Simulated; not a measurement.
Vertical singlet–triplet gap (eV) of eight compounds of closed-shell metals: PBE beside CAM-B3LYP, computed with an electronic-structure code for isolated molecules in the bases named; differences from unrounded values. The eight are the first of their class met in an unordered collection, after screening for sound electronic states; none was chosen by its value. Functionals give these values as differences of separate SCF runs (ΔSCF), EOM-CCSD as a root; each molecule has one DFT geometry for both levels.

```tsv
molecule	basis	CAM-B3LYP	PBE	difference
Al(Cl)(OMe)(NH2) (CH₅AlClNO), SMILES C[O][Al]([NH2])[Cl]	def2-SVPD	5.74	5.00	-0.73
Be(SMe)(GeH3) (CH6BeGeS), SMILES [Be]([S]C)[GeH3]	def2-SVPD	4.26	3.79	-0.47
Al(F)(Me)(SiH3) (CH6AlFSi), SMILES [SiH3][Al]([CH3])[F]	def2-SVPD	4.40	3.93	-0.47
Ga(H)(F)2(AsH3) (AsF₂GaH₄), SMILES [AsH3].[F][GaH][F] (of its parts, which are bonded in the computed structure), neutral, multiplicity 1	def2-SVPD	6.48	5.84	-0.64
Al(OH)3(PH3) (AlH6O3P), SMILES P.[OH][Al]([OH])[OH] (of its parts, which are bonded in the computed structure), neutral, multiplicity 1	def2-SVPD	6.64	5.73	-0.91
Al(Me)(vinyl)(OH) (C3H7AlO), SMILES C=[CH][Al]([CH3])[OH]	def2-SVPD	4.03	4.09	0.06
Mg(H)(iPr) (C₃H₈Mg), SMILES [MgH][CH](C)C	def2-SVPD	4.13	3.68	-0.46
GaF2Br, SMILES [F][Ga]([F])[Br]	def2-SVPD	5.60	5.20	-0.40
```

PBE lies below CAM-B3LYP in 7 and above it in 1 of the eight; the mean signed difference is -0.50 and the largest -0.91 eV.
